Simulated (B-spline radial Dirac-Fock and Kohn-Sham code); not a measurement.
## The L2-M45M45 Auger spectrum of Hs

System: atomic hassium in the configuration [Rn] 5f14 6d6 7s2 (predicted ground configuration).

Method: relaxed Dirac-Fock hole states (ΔSCF) with Breit and QED corrections and a finite nucleus. Computed with a radial atomic solver. The two-hole levels come from diagonalising the Coulomb interaction among the jj configurations; intensities are independent-particle Coulomb rates. Kinetic energies are from the vacuum level. Correlation and solid-state effects are left out. Open outer shells are spectators and are not coupled to the holes.

```
kinetic energy (eV)  J  leading jj holes (weight)  leading LS term (weight)  intensity (%)
            21635.8  0                M4M4 (1.00)                ³P0 (0.57)            1.4
            21672.7  2                M4M4 (1.00)                ³F2 (0.65)           18.5
            22033.6  4                M4M5 (1.00)                ¹G4 (0.82)           67.3
            22034.6  1                M4M5 (1.00)                ³P1 (1.00)            0.9
            22041.7  2                M4M5 (1.00)                ³P2 (0.51)            1.2
            22056.9  3                M4M5 (1.00)                ³F3 (1.00)            8.3
            22382.4  0                M5M5 (1.00)                ¹S0 (0.57)            0.1
            22414.4  2                M5M5 (1.00)                ¹D2 (0.48)            1.5
            22427.4  4                M5M5 (1.00)                ³F4 (0.82)            0.8
```

The strongest line, by its leading LS label ¹G4, lies at 22033.6 eV. The mean weight of the leading component is 1.00 in jj and 0.71 in LS coupling, so jj labels describe these levels better.
